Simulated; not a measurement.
Question: Coulomb parameter of the 5f shell of the berkelium ion Bk3+ in the model configuration [Rn] 5f7 7s1, as a second difference U = [E(n + 0.25) + E(n - 0.25) - 2 E(n)] / (0.25)^2 with all orbitals relaxed. "Bare": the charge of the atom changes with n. "Screened": the 7s shell takes up the change at fixed total charge, which measures U(5f,5f) + U(7s,7s) - 2 U(5f,7s). Calculated with a radial shooting solver on a logarithmic mesh with Libxc functionals: scalar-relativistic Kohn-Sham, LDA (Slater exchange, Perdew-Wang correlation), spin-unpolarised, spherical densities, point nucleus. Estimate both.

Answer: U(bare) = 15.656 eV, U(screened by 7s) = 4.561 eV, against the Slater integral F0(5f,5f) = 22.091 eV with frozen orbitals.

Run times: 5 timed runs behind this took 0.25 to 0.26 s of wall time each (median 0.26 s), on one thread (processor not recorded).
